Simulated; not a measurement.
Family: Si29H36, surface. Isolated molecules, 0 K electronic values unless said otherwise. Each species was relaxed from one start; no search for lower structures was made at this level.

The LUMO from two functionals at the same geometries (PBE-D3(BJ)/def2-SVP), both: PBE-D3(BJ)/def2-SVP and B3LYP-D3(BJ)/def2-SVP. B3LYP has the VWN-RPA correlation part, as in Gaussian.

```json
[
 {"species": "one SiH2 replaced by Si=O (Si29H34O (one Si=O double bond))", "B3LYP-D3(BJ)/def2-SVP (eV)": "-2.34"},
 {"species": "one H replaced by F (Si29H35-F)", "B3LYP-D3(BJ)/def2-SVP (eV)": "-1.94"},
 {"species": "one H replaced by CH3 (Si29H35-CH3)", "B3LYP-D3(BJ)/def2-SVP (eV)": "-1.74"},
 {"species": "one H replaced by NH2 (Si29H35-NH2)", "B3LYP-D3(BJ)/def2-SVP (eV)": "-1.74"},
 {"species": "one H replaced by SH (Si29H35-SH)", "B3LYP-D3(BJ)/def2-SVP (eV)": "-1.82"},
 {"species": "one H replaced by vinyl (Si29H35-vinyl)", "B3LYP-D3(BJ)/def2-SVP (eV)": "-1.75"}
]
```

Problem. What does PBE-D3(BJ)/def2-SVP give for each?

Solution. 
- one SiH2 replaced by Si=O (Si29H34O (one Si=O double bond)): -2.96
- one H replaced by F (Si29H35-F): -2.58
- one H replaced by CH3 (Si29H35-CH3): -2.39
- one H replaced by NH2 (Si29H35-NH2): -2.38
- one H replaced by SH (Si29H35-SH): -2.46
- one H replaced by vinyl (Si29H35-vinyl): -2.39
Over these rows, drawn at random from the members with no instability flagged (it was tested for open shells, ions and some series alone), PBE minus B3LYP-D3(BJ): mean -0.64 eV, from -0.64 eV to -0.63 eV.
